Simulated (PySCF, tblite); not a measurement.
Parent: `[SiH3:1][CH:2]=[C:3]=[S:4]`, C2H4SSi.

Computed geometry: GFN2-xTB, gas phase. One conformer each, not checked by frequencies here.

```json
{"coordinate of the parent": "Si1–C2", "value": "1.892 Å"}
{"coordinate of the parent": "C2=C3", "value": "1.289 Å"}
{"coordinate of the parent": "C3=S4", "value": "1.560 Å"}
{"coordinate of the parent": "Si1–C2–C3", "value": "122.1°"}
{"coordinate of the parent": "C2–C3–S4", "value": "175.1°"}
```

How does the shared frame change in `[SiH3:1][C:2](=[C:3]=[S:4])[c:5]1[cH:6][cH:7][n:8][cH:9][cH:10]1` with Si1–C2–C5–C6 0°, C7H7NSSi? Atoms pair as Si1 = Si1, C2 = C2, C3 = C3, S4 = S4 (parent first).

```
   parent   relative  value in the relative  change
   Si1–C2     Si1–C2                1.910 Å  +0.018
    C2=C3      C2=C3                1.300 Å  +0.011
    C3=S4      C3=S4                1.557 Å  -0.003
Si1–C2–C3  Si1–C2–C3                 113.9°    -8.2
 C2–C3–S4   C2–C3–S4                 174.4°    -0.7
```

Of the parent's bonds, Si1–C2 changes most (+0.018 Å). Bonds of the relative outside the shared frame: C2–C5 1.451, C5–C6 1.395, C6–C7 1.384, C7–N8 1.322, N8–C9 1.324, C9–C10 1.381, C5–C10 1.400 Å.

How does the shared frame change in `[CH3:1][N:2]([CH3:3])[C:4]([SiH3:5])=[C:6]=[S:7]`, C4H9NSSi? Atoms pair as Si1 = Si5, C2 = C4, C3 = C6, S4 = S7 (parent first).

```
   parent   relative  value in the relative  change
   Si1–C2     Si5–C4                1.903 Å  +0.011
    C2=C3      C4=C6                1.301 Å  +0.012
    C3=S4      C6=S7                1.569 Å  +0.009
Si1–C2–C3  Si5–C4–C6                 114.4°    -7.7
 C2–C3–S4   C4–C6–S7                 172.5°    -2.6
```

Of the parent's bonds, Si1–C2 and C2–C3 change most and about equally (+0.011 to +0.012 Å). Bonds of the relative outside the shared frame: C1–N2 1.446, N2–C3 1.447, N2–C4 1.406 Å.

Time and hardware: 3 timed runs behind this (inputs of 8 to 17 atoms) took 0.18 to 59 s of wall time each, on one thread of various AMD EPYC, Arm Neoverse and Intel Xeon processors. The hosts were shared, so the times are rough.
